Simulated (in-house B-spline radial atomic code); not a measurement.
**RPA and G0W0 on PBE0: Mc**

Configuration [Rn] 5f14 6d10 7s2 7p3, highest spin, mean-field start PBE0. Computed with a B-spline radial code for spherical atoms: all electrons, scalar-relativistic (spin-free one-electron X2C), finite nucleus, each spin shell either full or empty, empty states to l = 9 with an (l + 1/2)⁻⁴ tail; G0W0 by contour deformation at full frequency.

Without the two-electron picture change, the correlation of inner shells comes somewhat too large for so heavy an element.

Spin-orbit coupling, left out, splits p levels strongly here.

Command:
```bash
python run_gw.py task.json out
```
Settings (radii: box in bohr, nucleus in fm):
```
Z                        115
electrons                115
configuration            [Rn] 5f14 6d10 7s2 7p3
hamiltonian              x2c
method                   pbe0
lmax                     9
rms_radius               6.10357
spin_polarised           True
box_radius               40
intervals                71
```

Cost of the run: 33 s on 1 thread of Arm Neoverse N1 (shared host).

Energies (hartree):

```json
{"term": "mean-field total", "value": "-50566.77758"}
{"term": "Hartree-Fock functional on these orbitals", "value": "-50550.16833"}
{"term": "direct second order", "value": "-12.576"}
{"term": "second-order exchange", "value": "3.0089"}
{"term": "SOSEX correction", "value": "2.8597"}
```

Q: What is the RPA correlation energy, and what remains with SOSEX?

A: RPA gives -11.121 hartree (-2.63 eV per electron); RPA + SOSEX gives -8.2617, and the second-order doubles -9.5675 hartree (no singles). SOSEX takes back 26 % of the RPA value.

Quasi-particle levels (eV):

```tsv
level	occupied	mean field	Σx - vxc	Σc	QP weight	G0W0
7p up	yes	-5.801	-2.20	?	?	?
7p down	no	-2.236	3.58	-2.08	0.899	-0.744
```

G0W0 = mean field + (Σx - vxc) + Σc, with Σc (partial-wave tail included) taken at the quasi-particle energy. Only the outer levels were computed. Levels of low weight are left out.

Q: Where does G0W0 put 7p up?

A: At -8.319 eV, with Σc = -0.32 eV and a quasi-particle weight of 0.885.
